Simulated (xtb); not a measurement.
thienothiophene (C6H4S2), singlet, at a GFN2-xTB geometry; GFN2-xTB (xtb).

Starting point, a job that works:

Input for xtb:
```
$ xtb mol.xyz --gfn 2 --chrg 0 --uhf 0 --json

# file mol.xyz
12

C      2.22003131    -0.07797162     0.44942758
C      1.63481759     0.09787413    -0.76183178
C      0.22889463     0.09082685    -0.64938130
S     -1.09106418     0.25587010    -1.75177317
C     -2.22003131     0.07797162    -0.44942758
C     -1.63481759    -0.09787413     0.76183178
C     -0.22889463    -0.09082685     0.64938130
S      1.09106418    -0.25587010     1.75177317
H      3.26754805    -0.11651960     0.67385468
H      2.17150947     0.22543816    -1.68349378
H     -3.26754805     0.11651960    -0.67385468
H     -2.17150947    -0.22543816     1.68349378
```

It converges to -21.35413 Eh.

Edit:
```diff
-$ xtb mol.xyz --gfn 2 --chrg 0 --uhf 0 --json
+$ xtb mol.xyz --gfn 2 --chrg 0 --uhf 0 --charge=0 --json
```

Problem. What happens when this is run?

Solution. An option is misspelt. The program ignores the option; the run is otherwise unchanged.

Edit:
```diff
-$ xtb mol.xyz --gfn 2 --chrg 0 --uhf 0 --json
+$ xtb mol.xyz --gfn 2 --chrg 0 --uhf 1 --json
```

Problem. Predict the outcome of the edited job.

Solution. --uhf was given the multiplicity, not the number of unpaired electrons. The program accepts it and gives the same energy as the correct input, -21.35413 Eh, so here the slip does no harm.

Edit:
```diff
-$ xtb mol.xyz --gfn 2 --chrg 0 --uhf 0 --json
+$ xtb mol.xyz --gfn 2 --json
+# file .CHRG
+1
+
```

Problem. What does the program do after this edit?

Solution. A .CHRG file left from another job sets the charge, as no --chrg was typed. The run ends without an error, but with the wrong result: -20.87860 Eh against -21.35413 Eh for the correct input (298.4 kcal/mol). Signs: gap 3.26 eV in place of 3.20 eV; gradient norm 0.051 Eh/bohr in place of 0.000 Eh/bohr.

Edit:
```diff
-C      2.22003131    -0.07797162     0.44942758
-C      1.63481759     0.09787413    -0.76183178
-C      0.22889463     0.09082685    -0.64938130
-S     -1.09106418     0.25587010    -1.75177317
-C     -2.22003131     0.07797162    -0.44942758
-C     -1.63481759    -0.09787413     0.76183178
-C     -0.22889463    -0.09082685     0.64938130
-S      1.09106418    -0.25587010     1.75177317
-H      3.26754805    -0.11651960     0.67385468
-H      2.17150947     0.22543816    -1.68349378
-H     -3.26754805     0.11651960    -0.67385468
-H     -2.17150947    -0.22543816     1.68349378
+C     4.19525116   -0.14734501    0.84929504
+C     3.08935751    0.18495530   -1.43965342
+C     0.43254816    0.17163787   -1.22715281
+S    -2.06181248    0.48352441   -3.31037152
+C    -4.19525116    0.14734501   -0.84929504
+C    -3.08935751   -0.18495530    1.43965342
+C    -0.43254816   -0.17163787    1.22715281
+S     2.06181248   -0.48352441    3.31037152
+H     6.17477091   -0.22019013    1.27340079
+H     4.10355818    0.42601638   -3.18134218
+H    -6.17477091    0.22019013   -1.27340079
+H    -4.10355818   -0.42601638    3.18134218
```

Problem. What happens when this is run?

Solution. Coordinates in bohr were typed where the program reads ångström. The run ends without an error, but with the wrong result: -19.21898 Eh against -21.35413 Eh for the correct input (2.14 Eh). Signs: gap 0.02 eV in place of 3.20 eV; gradient norm 0.134 Eh/bohr in place of 0.000 Eh/bohr.

Edit:
```diff
-S      1.09106418    -0.25587010     1.75177317
+S     1.09106418   -0.25587010
```

Problem. What does the program do after this edit?

Solution. The z coordinate of atom 8 was lost. The program stops before any SCF cycle: `-1- Error: Could not parse coordinates from xyz file`.
